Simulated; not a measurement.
The gradient vanishes at this geometry of diphosphane.

```xyz
6

P     -1.1421     0.0000    -0.5272
P      1.1421     0.0001    -0.5272
H     -1.2987     1.0259     0.4571
H     -1.2986    -1.0261     0.4571
H      1.2987    -1.0259     0.4571
H      1.2986     1.0261     0.4571
```
Charge 0, spin multiplicity 1.

Question: Is this stationary point a minimum or a saddle point for PBE-D3(BJ)/def2-TZVP, restricted? Give the evidence from the Hessian.

Answer: First-order saddle, 275i cm⁻¹. Vibrational wavenumbers (cm⁻¹): 275i, 408, 640, 676, 734, 774, 1036, 1071, 2315, 2330, 2334, 2347. The lowest imaginary mode moves mainly H4, H3, H6, H5. Stepping along it and relaxing lowers the energy by 4.14 kcal/mol: the bonds are kept (that point against this one: P–P 2.23 against 2.28 Å; H–P–P–H torsions 15/79/173° against 0/92°), and the point group is then C2 (minimum). The finite-difference Hessian keeps the D3 coordination weights fixed.
